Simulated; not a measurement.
Someone meant to run CCSD/STO-3G on CH$_{3}$S (SMILES [CH2]S), doublet, geometry from GFN2-xTB.

Here is a job for the program.
Input:
```yaml
crystal:
  periodic: [false, false, false]
  atoms:
    - {symbol: C, position_ang: [-1.02146612, 0.46706793, 0.14055695]}
    - {symbol: S, position_ang: [0.49058300, -0.30759629, -0.06036175]}
    - {symbol: H, position_ang: [-1.87838970, -0.16555566, 0.03006651]}
    - {symbol: H, position_ang: [-1.10155858, 1.51833989, -0.04333163]}
    - {symbol: H, position_ang: [1.25941691, 0.76634894, 0.13571148]}
basis:
  gaussian:
    orbitals: STO-3G
magnetization: {spin_polarized: true, initial_magnetization: 1}
correlation: {method: ccsd}
total_charge: 0.5
```

It wrote (shortened):

```
Error: invalid value for `total_charge`: a molecule in open space takes a whole number
```

Problem. Diagnose this run.

Solution. The charge isn't a whole number. The program stops before any SCF cycle: `Error: invalid value for 'total_charge': a molecule in open space takes a whole number`. Mend: a whole number.
```diff
 correlation: {method: ccsd}
-total_charge: 0.5
```
The mended run converges to -432.34654 Eh.
